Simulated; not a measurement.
Results of a calculation; reference values are marked as such.
All-electron atom: Tc15+ in [Ne] 3s2 3p5 3d10 4f1 (not the ground configuration).

Level of theory: scalar-relativistic Kohn-Sham, OLYP, spin-polarised, spherical densities, finite nucleus; open shells are filled with parallel spins first (spin-orbit coupling, left out, can overturn this in heavy ions); Fermi nuclear charge, rms radius 4.4112 fm (a radial shooting solver on a logarithmic mesh with Libxc functionals).

Energy parts (eV):
| part | energy |
|---|---|
| total | -113921.594 |
| kinetic | 117699.747 |
| electron-nucleus | -263951.041 |
| Hartree | 35530.207 |
| exchange-correlation | -3200.506 |

Orbitals (lengths in bohr, moments of r in powers of bohr; r(90%) holds 90 % of the orbital's charge):
| orbital | occ. | eigenvalue (eV) | r(90%) | <r> | <r^4> | <1/r> |
|---|---|---|---|---|---|---|
| 1s up | 1 | -21261.92 | 0.0614 | 0.03428 | 6.517e-06 | 44.70 |
| 1s down | 1 | -21260.61 | 0.0614 | 0.03428 | 6.516e-06 | 44.70 |
| 2s up | 1 | -3358.135 | 0.231 | 0.1493 | 0.001187 | 10.10 |
| 2s down | 1 | -3357.268 | 0.231 | 0.1493 | 0.001186 | 10.10 |
| 2p up | 3 | -3048.373 | 0.212 | 0.1301 | 0.0008478 | 9.812 |
| 2p down | 3 | -3046.935 | 0.212 | 0.1301 | 0.0008476 | 9.811 |
| 3s up | 1 | -873.9137 | 0.599 | 0.4076 | 0.05470 | 3.552 |
| 3s down | 1 | -870.7168 | 0.599 | 0.4075 | 0.05470 | 3.552 |
| 3p up | 3 | -771.3160 | 0.609 | 0.4059 | 0.05786 | 3.394 |
| 3p down | 2 | -768.0684 | 0.609 | 0.4058 | 0.05792 | 3.395 |
| 3d up | 5 | -606.8142 | 0.602 | 0.3817 | 0.05451 | 3.187 |
| 3d down | 5 | -603.9934 | 0.601 | 0.3815 | 0.05456 | 3.190 |
| 4f up | 1 | -219.4256 | 1.50 | 1.015 | 2.099 | 1.135 |
| 4f down | 0 | -218.9569 | 1.50 | 1.019 | 2.094 | 1.128 |

The highest occupied level is 4f up at -219.43 eV. The electron density at the nucleus is 1.02e+05 e/bohr^3 (large components only). Spin moment in Bohr magnetons: 2. Summed over all electrons, <r^2> = 4.405 bohr^2, which gives a Langevin (diamagnetic) susceptibility term of -3.49 x 10^-6 cm^3/mol.

Timing: the calculation behind this took 0.18 s of wall time on one thread (processor not recorded).
